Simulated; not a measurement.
System: Sc, charge 0, quartet. This quartet is an excited state, 1.5 eV above the doublet at CCSD(T)/cc-pwCVQZ-DK.

Total energies in aug-cc-pwCVTZ-DK, 11 correlated electrons, 5 frozen orbitals. UHF or UKS for unpaired electrons; spin-orbit terms are left out. The -DK rows use spin-free X2C, correlate 3s3p of the metal (1s2s2p frozen) and give its partners the cc-pVXZ-DK valence sets. Open-shell metal atoms are single determinants, not pure terms.

```csv
method,program,energy (Eh),minus CCSDT(Q) (mEh)
HF,unnamed code,-763.24670,361.17
MP2,unnamed code,-763.57753,30.34
CCSD,unnamed code,-763.59634,11.53
CCSD(T),unnamed code,-763.60706,0.82
CCSDT(Q),unnamed code,-763.60788,0.00
```
